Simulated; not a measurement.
The numbers below are computed, except where a source is named.
All-electron atom: Be2+ in 1s1.5 2s0.5 (fractional occupations, a model configuration).

Level of theory: scalar-relativistic Kohn-Sham, LDA (Slater exchange, VWN5 correlation), spin-polarised, spherical densities, finite nucleus; open shells are filled with parallel spins first; Fermi nuclear charge, rms radius 2.519 fm (a radial shooting solver on a logarithmic mesh with Libxc functionals).

Energy parts (hartree):
total: -11.35935
kinetic: 11.28711
electron-nucleus: -24.19311
Hartree: 3.18669
exchange-correlation: -1.64003

Orbitals (lengths in bohr, moments of r in powers of bohr; r(90%) holds 90 % of the orbital's charge):
[
 {"orbital": "1s up", "occ.": "1", "eigenvalue (hartree)": "-5.55863", "r(90%)": "0.719"},
 {"orbital": "1s down", "occ.": "0.5", "eigenvalue (hartree)": "-5.29780", "r(90%)": "0.733"},
 {"orbital": "2s up", "occ.": "0.5", "eigenvalue (hartree)": "-0.97251", "r(90%)": "2.90"},
 {"orbital": "2s down", "occ.": "0", "eigenvalue (hartree)": "-0.88446", "r(90%)": "3.03"}
]

The highest occupied level is 2s up at -26.463 eV. Summed over all electrons, <r^2> = 2.422 bohr^2, which gives a Langevin (diamagnetic) susceptibility term of -1.92 x 10^-6 cm^3/mol. Spin moment in Bohr magnetons: 1. The electron density at the nucleus is 28.16 e/bohr^3 (large components only). The spin density at the nucleus is 10.314 e/bohr^3 (1s 9.576, 2s 0.737). The density falls to 0.001 e/bohr^3 at r = 2.81 bohr.

Run time: the run behind this took 0.04 s (wall time) on one thread (processor not recorded).
